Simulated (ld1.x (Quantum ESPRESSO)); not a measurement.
What one change does to a pseudopotential (Rn (Z = 86), TM)

- Element: radon (Rn)
- Generator: ld1.x (Quantum ESPRESSO) 7.5
- Type: norm-conserving Troullier–Martins (Kleinman–Bylander form)
- Functional: PBEsol
- Relativity: scalar-relativistic
- Frozen core: [Xe] 4f14 5d10
- Valence charge: 8
- Reference configuration: 6s2 6p6
- Partial waves: 6p (bound): rc 1.85 bohr; 6s (bound): rc 1.65 bohr
- Local potential: the s channel
- Core correction: Bessel-smoothed model core, default radius (core density twice the valence density)

All-electron outer shells of the reference configuration (PBEsol, scalar-relativistic, ld1.x):

```json
{"shell": "5p", "level (eV)": "-127.73", "outermost node (bohr)": "0.45", "outermost maximum (bohr)": "0.81"}
{"shell": "5d", "level (eV)": "-46.24", "outermost node (bohr)": "0.48", "outermost maximum (bohr)": "0.94"}
{"shell": "6s", "level (eV)": "-21.94", "outermost node (bohr)": "0.90", "outermost maximum (bohr)": "1.64"}
{"shell": "6p", "level (eV)": "-7.74", "outermost node (bohr)": "1.04", "outermost maximum (bohr)": "2.06"}
```

Change: local potential the p channel.

Cutoffs: the cutoffs (Ry, on a coarse ladder) from which the occupation-weighted sum of valence levels, in a spherical-Bessel basis at the reference potential, stays within 10 and 1 mRy of its value at 400 Ry; they do not see the model core or the augmentation charge, which bear on the density cutoff. Errors are all-electron minus pseudo energies relative to the spin-unpolarised reference configuration.

Problem. How do hardness, ghosts and transferability respond?

Solution. The potential gets neither clearly harder nor softer (35 Ry and 70 Ry → 35 Ry and 70 Ry); the errors of the 6 common tests hardly move; the range in which the s phases agree narrows (upper end 4.0 → 1.4); neither file shows a bound ghost.

```csv
quantity,base,changed
"cutoff, loose",35 Ry,35 Ry
"cutoff, tight",70 Ry,70 Ry
bound ghosts,none,none
"error for 6s2 6p5, meV [ΔE 11.78 eV]",-6.8,-6.3
"error for 6s2 6p4, meV [ΔE 32.21 eV]",-27,-24
"error for 6s2 6p3, meV [ΔE 61.98 eV]",-78,-70
"error for 6s2 6p5.5, meV [ΔE 4.86 eV]",-2.5,-2.4
"error for 6s2 6p2, meV [ΔE 101.65 eV]",-195,-174
"error for 6s1 6p6, meV [ΔE 26.80 eV]",-33,-30
s: phases at 1.99 bohr within 0.05 rad from the reference energy up to (Ry; the scan ends near 5),4.0,1.4
p: phases at 1.99 bohr within 0.05 rad from the reference energy up to (Ry; the scan ends near 5),4.9,4.0
```

Time and hardware: two timed runs behind this took 1.1 s of wall time each, on one thread (processor not recorded).
